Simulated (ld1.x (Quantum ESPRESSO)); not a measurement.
# Configuration tests for Mn (Z = 25) (PAW)

* Element: Mn
* Generator: ld1.x (Quantum ESPRESSO) 7.5
* Type: PAW
* Functional: LDA (PZ)
* Relativity: scalar-relativistic
* Frozen core: [Ne]
* Valence charge: 15
* Reference configuration: 3s2 3p6 3d5 4s2 4p0
* Partial waves: 3s (bound): rcut 1.30, rcutus 1.70 bohr; 4s (bound): rcut 1.30, rcutus 1.70 bohr; 3p (bound): rcut 1.30, rcutus 1.55 bohr; 4p (bound, empty): rcut 1.30, rcutus 1.55 bohr; 3d (bound): rcut 0.75, rcutus 1.00 bohr; 3d channel at 2.65 Ry: rcut 0.75, rcutus 1.00 bohr
* Local potential: all-electron potential smoothed inside 0.80 bohr (lloc = -1)
* Core correction: a·sin(br)/r model core inside 0.80 bohr
* Augmentation charge: BESSEL, radius 0.70 bohr

Energies are relative to the spin-unpolarised reference configuration 3s2 3p6 3d5 4s2 4p0; without spin polarisation the order of configurations can differ from experiment. Spin-polarised rows fill each open shell by Hund’s rule, majority spin first.

Its overlap operator is not positive definite in a basis up to 400 Ry (lowest eigenvalue s -0.17, p -0.76), so the file is unfit for use: the generalised eigenproblem breaks down once the basis is large enough, and its test numbers describe a broken file.

| valence configuration | charge | ΔE all-electron (eV) | error AE − PS (meV) |
| --- | --- | --- | --- |
| 3s2 3p6 3d5 4s1 4p0 | +1 | 8.654 | +3.9 |
| 3s2 3p6 3d5 4s0 4p0 | +2 | 24.531 | +12 |
| 3s2 3p6 3d4 4s0 4p0 | +3 | 57.342 | +34 |
| 3s2 3p6 3d5.5 4s1.5 4p0 | 0 | -0.505 | +4.2 |
| 3s2 3p6 3d4 4s2 4p1 | 0 | 7.920 | +70 |
| 3s2 3p6 3d6 4s0 4p0 | +1 | 7.024 | +28 |
| 3s2 3p6 3d3 4s0 4p0 | +4 | 108.382 | +288 |
| 3s2 3p6 3d5 4s2 4p0 (spin-polarised) | 0 | -5.054 | +4.7 |
| 3s2 3p6 3d5 4s1 4p0 (spin-polarised) | +1 | 2.545 | +27 |

The ghost test of this file was not conclusive.

Cost: the run behind this took 2.6 s (wall time) on one thread (processor not recorded).
